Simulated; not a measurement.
Values are calculated unless marked as measured or tabulated.
Q: These are the eigenvalues of the occupied orbitals of an atom or ion with whole-number occupations (hartree). Level of theory: scalar-relativistic Kohn-Sham, Slater X-alpha with alpha = 0.698, spin-polarised, spherical densities, finite nucleus; Fermi nuclear charge, rms radius of each element as measured or else 0.836 A^(1/3) + 0.57 fm (a radial shooting solver on a logarithmic mesh with Libxc functionals).

| orbital | eigenvalue |
|---|---|
| 1s | -3721.951 |
| 2s | -681.3777 |
| 2p | -576.5984 |
| 3s | -168.2545 |
| 3p | -138.7044 |
| 3d | -110.7272 |
| 4s | -40.82118 |
| 4p | -31.13856 |
| 4d | -20.62046 |
| 4f | -9.19229 |
| 5s | -8.32542 |
| 5p | -5.45195 |
| 5d | -2.29082 |
| 6s | -1.21564 |
| 6p | -0.61321 |

Which element is it, and in what charge state? The configuration may be excited. Open shells, if any, are filled with parallel spins first.

A: Z = 87, francium, charge +1: Fr+ in [Rn]. The list shows which subshells hold electrons but not how many an open one holds; the 1s level, -3722 hartree, gives Z - s = 86.3 by -(Z - s)^2/2, which with screening and relativity narrows Z to a few neighbours, and the depths of the outer levels then fix element, charge and occupations together.

Time and hardware: the run behind this took 0.3 s on one thread (processor not recorded).
